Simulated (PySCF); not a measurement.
A GIAO shielding run with PySCF 2.14 (density fitting, non-relativistic, gas phase) on SMILES CO[SiH2]CC#N, C3H7NOSi:

```
$ OMP_NUM_THREADS=1 python probes_run.py task.json out

{"job": {"kind": "nmr", "xc": "PBE0", "basis": "IGLO-III", "pop": true}, "charge": 0, "multiplicity": 1}
C      2.531855    -0.261465    -0.145572
O      1.247944     0.300164    -0.131877
Si    -0.180006    -0.543589    -0.133156
C     -1.497575     0.814523    -0.135559
C     -2.840292     0.274622    -0.119878
N     -3.899430    -0.194146    -0.108247
H      3.271815     0.552597    -0.151025
H      2.719292    -0.886412     0.746381
H      2.701971    -0.882903    -1.043343
H     -0.322791    -1.390986     1.087880
H     -0.316583    -1.392920    -1.353640
H     -1.338206     1.457231     0.745454
H     -1.353792     1.442026    -1.030076
```

Hardware: 1 thread of an Arm Neoverse N1, shared host. The job also computes population analyses, field gradients.

Problem. How large is the calculation?

Solution. 54 electrons, 289 basis functions and 759 auxiliary functions.

Problem. How long does it take, and how much memory does it need?

Solution. 56 s of wall time, with 14 SCF cycles and 5 response iterations; peak memory 1.1 GiB. Times on a shared host scatter by some tens of per cent.

Problem. And these other runs on the same molecule and hardware: GIAO shielding at B3LYP/pcSseg-1; GIAO shielding at B97-D/pcSseg-1; GIAO shielding at BLYP/pcSseg-1; GIAO shielding at BP86/pcSseg-1; GIAO shielding at HF/pcSseg-1; GIAO shielding at KT2/pcSseg-1?

Solution. B3LYP/pcSseg-1: 144 functions, 17 s; B97-D/pcSseg-1: 144 functions, 26 s; BLYP/pcSseg-1: 144 functions, 27 s; BP86/pcSseg-1: 144 functions, 25 s; HF/pcSseg-1: 144 functions, 9 s; KT2/pcSseg-1: 144 functions, 26 s.
